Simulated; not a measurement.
Sc II, 20 electrons, occupied as [Ar] 3d1 4s1. All-electron calculation, scalar-relativistic Kohn-Sham, SCAN, spin-polarised, spherical densities, finite nucleus; open shells are filled with parallel spins first; meta-GGA in the generalised Kohn-Sham scheme; Fermi nuclear charge, rms radius 3.5459 fm. Program: a radial shooting solver on a logarithmic mesh with Libxc functionals.

Radial electron density D(r) = 4 pi r^2 rho(r):

```
   r/bohr * D(r) (the largest magnitude, 26.3, reaches the edge; | marks zero)
 0.004733 |  *
 0.005422 |   *
 0.006212 |    *
 0.007117 |     *
 0.008154 |       *
 0.009342 |         *
   0.0107 |           *
  0.01226 |              *
  0.01405 |                 *
   0.0161 |                     *
  0.01844 |                         *
  0.02113 |                              *
   0.0242 |                                  *
  0.02773 |                                       *
  0.03177 |                                           *
   0.0364 |                                               *
   0.0417 |                                                 *
  0.04778 |                                                   *
  0.05474 |                                                   *
  0.06271 |                                                 *
  0.07185 |                                              *
  0.08231 |                                           *
  0.09431 |                                       *
    0.108 |                                     *
   0.1238 |                                      *
   0.1418 |                                        *
   0.1625 |                                            *
   0.1876 |                                                 *
    0.215 |                                                     *
   0.2463 |                                                      *
   0.2822 |                                                   *
   0.3233 |                                            *
   0.3704 |                                   *
   0.4243 |                          *
   0.4862 |                  *
    0.557 |              *
   0.6381 |             *
   0.7311 |               *
   0.8376 |                 *
   0.9596 |                  *
    1.099 |                *
     1.26 |             *
    1.443 |         *
    1.653 |      *
    1.894 |   *
     2.17 |  *
    2.486 | *
    2.848 |*
    3.263 |*
    3.739 |*
    4.284 *
    4.908 *
    5.623 *
    6.442 *
     7.38 *
    8.455 *
    9.687 *
```

D(r) has 3 maxima, at r = 0.0501, 0.239, 0.937 bohr, and minima at 0.115, 0.608 bohr, inside which lie 2.14, 10.36 electrons.

Cost: the run behind this took 0.44 s (wall time) on one thread (processor not recorded).
